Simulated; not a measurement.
Basis sets compared for (MeCd-mu-OMe)2 (C₄H₁₂Cd₂O₂). Total charge 0; singlet. Geometry PBE-D4/def2-SVP. The program on 4 threads of Arm Neoverse V1 on a shared host; times are rough, and most runs start from earlier orbitals.

```xyz
20

C     2.145   -3.131   -0.666
C     2.017    1.021    1.535
C    -2.107    3.172    0.588
C    -2.060   -1.068   -1.448
Cd    0.957   -1.396   -0.347
Cd   -0.911    1.448    0.245
O     1.041    0.560    0.636
O    -0.956   -0.464   -0.822
H     1.783   -3.688   -1.551
H     2.088   -3.791    0.222
H     3.201   -2.841   -0.827
H     3.033    0.641    1.271
H     2.086    2.135    1.539
H     1.821    0.707    2.591
H    -2.755    3.008    1.472
H    -2.748    3.371   -0.292
H    -1.464    4.053    0.775
H    -1.749   -1.737   -2.285
H    -2.751   -0.309   -1.887
H    -2.671   -1.691   -0.747
```

In the def2 sets Cd takes a core potential; there is no spin–orbit coupling. Another isomer (singlet) lies 0.81 eV lower at PBE0-D4/def2-TZVP; other spin states weren't run for this one.

Binding counts from free atoms (C triplet, Cd singlet, O triplet, H doublet) in the same basis, without a counterpoise term.

```json
{"level": "PBE-D4/def2-SVP", "functions": "206", "energy (Eh)": "-644.9510", "HOMO (eV)": "-5.32", "LUMO (eV)": "-1.24", "binding per atom (eV)": "3.59", "wall time": "4 s"}
{"level": "PBE0-D4/def2-SVP", "functions": "206", "energy (Eh)": "-644.9640", "HOMO (eV)": "-6.92", "LUMO (eV)": "-0.38", "binding per atom (eV)": "3.54", "wall time": "6.5 s"}
```

Estimate the rows for PBE-D4/def2-TZVP (with forces), PBE0-D4/def2-TZVP.


```tsv
level	functions	energy (Eh)	HOMO (eV)	LUMO (eV)	binding per atom (eV)	wall time
PBE-D4/def2-TZVP (with forces)	338	-645.3866	-5.53	-1.49	3.55	8 s
PBE0-D4/def2-TZVP	338	-645.3889	-7.00	-0.65	3.49	14 s
```
